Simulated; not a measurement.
Reactions of BFH7NSi2 (`B[SiH](F)[SiH2]N`).

Isolated molecules relaxed with PBE0-D4/def2-TZVP; ΔE leaves out vibrations. CBS: MP2 limit from def2 TZ/QZ plus the TZ coupled-cluster correction, frozen cores. This one scheme is used for every species, atoms too. Open shells (•) are unrestricted, without spin–orbit coupling. Spin–orbit coupling would lower the free atoms: a little for B, F, Si. def2 core potentials past Kr. For Br, Ge, Sb outer-core shells are correlated without core-valence functions, so the limit isn't a true one: a few kJ/mol of doubt a bond, and 10 to 20 or more in all where bonds break to atoms. Scalar relativity is left out up to krypton. Each species was taken in one conformer, which may not be the lowest.

(1) Order these by ΔE at CCSD(T)/CBS, lowest first. (Estimate.)
A. `B[SiH](F)[SiH2]N` + `[NH2][GeH2][NH2]` → `B[SiH2]F` + `N[SiH2][NH][GeH2][NH2]`
B. `B[SiH](F)[SiH2]N` + `[OH][SbH2]` → `N[SiH2][SbH][OH]` + `B[SiH2]F`
C. `B[SiH](F)[SiH2]N` + HBr → `N[SiH2][SiH](F)Br` + BH₃
D. `B[SiH](F)[SiH2]N` + `C[N](C)[GeH3]` → `B[N](C)[GeH3]` + `C[SiH](F)[SiH2]N`
E. `B[SiH](F)[SiH2]N` → B• + F• + 7 H• + N• + 2 Si•
F. `B[SiH](F)[SiH2]N` + `[OH][AlH][Cl]` → `N[SiH2][Al]([OH])[Cl]` + `B[SiH2]F`
G. `B[SiH](F)[SiH2]N` + `N=CBO` → `BBC=N` + `N[SiH2][SiH](O)F`

Largest T1 diagnostic: 0.015, for `BBC=N`.

## Answers

(1) D (-252.6 kJ/mol), C (-122.4 kJ/mol), A (-86.9 kJ/mol), B (-36.9 kJ/mol), F (-4.6 kJ/mol), G (+40.0 kJ/mol), E (+3966.1 kJ/mol).

Wall times of runs on species here (2 to 14 atoms): PBE0-D4/def2-TZVP relaxation (17 runs), 2 to 67 s each on 2 to 4 threads, plus one NVIDIA H100 GPU for 2 of the runs; PBE0-D4/def2-TZVP vibrational analysis (11 runs), 3.5 s to 3.4 min each on 2 to 4 threads, plus one NVIDIA H100 GPU for one of the runs. They ran on various AMD EPYC, Arm Neoverse and Intel Xeon processors (where recorded). Some hosts and some GPUs were shared, and the program was a development build.
